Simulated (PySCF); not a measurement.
The vertical singlet excitations below were computed for one of the candidates. Method used: TDDFT wB97X-D/def2-SVPD, vertical, gas phase, core orbitals frozen in the response in PySCF. Geometries: GFN2-xTB, one conformer each.

```
state  λ (nm)       f
   S1   204.0  0.0029
   S2   150.7   0.033
   S3   145.3   0.032
   S4   136.7  0.0013
   S5   133.2   0.039
   S6   131.1   0.048
   S7   126.1  0.0036
   S8   124.2   0.014
```

Triplets computed (Tamm–Dancoff): 5.51, 6.74, 7.92 eV.

Task: Which structure fits?
A. `CSC1=COC=C1`
B. `C1CCCOCC1`
C. `SCc1ccco1`
D. `C([C@@](C(F)=O)(C)F)F`

Result: D. Its S1 lies at 6.08 eV; the nearest of the others has S1 at 5.35 eV. S1 is HOMO→LUMO (91%). Löwdin shares by element: HOMO oxygen 54%, carbon 21% or more, fluorine 10% or more (atoms not listed hold the other 16%); LUMO carbon 44% or more, oxygen 32%, fluorine 9% or more. At the same level the other candidates give, for their lowest levels:
- `C1CCCOCC1`: 168 nm (f 0.017); 156 nm (f 0.029); 153 nm (f 0.045); 148 nm (f 0.005); 143 nm (f 0.011); T1 7.25 eV; HOMO -9.05, LUMO 2.41 eV
- `CSc1ccoc1`: 232 nm (f 0.000); 217 nm (f 0.058); 203 nm (f 0.008); 196 nm (f 0.009); 190 nm (f 0.033); T1 4.00 eV; HOMO -7.82, LUMO 1.89 eV
- `SCc1ccco1`: 233 nm (f 0.054); 212 nm (f 0.307); 203 nm (f 0.015); 190 nm (f 0.012); 183 nm (f 0.008); T1 3.87 eV; HOMO -8.21, LUMO 1.40 eV

Shape of the structure used: `[CH3:1][C@@:2]([F:3])([CH2:4][F:5])[C:6](=[O:7])[F:8]`: C1–C2–C4–F5 167°, C1–C2–C6–O7 113°.

Time and hardware: 4 timed runs behind this (TDDFT wB97X-D/def2-SVPD; inputs of 13 to 19 atoms) took 39 to 60 s of wall time each, on one thread of Arm Neoverse V1 (where recorded). Some hosts were shared with other jobs, which can slow a run.
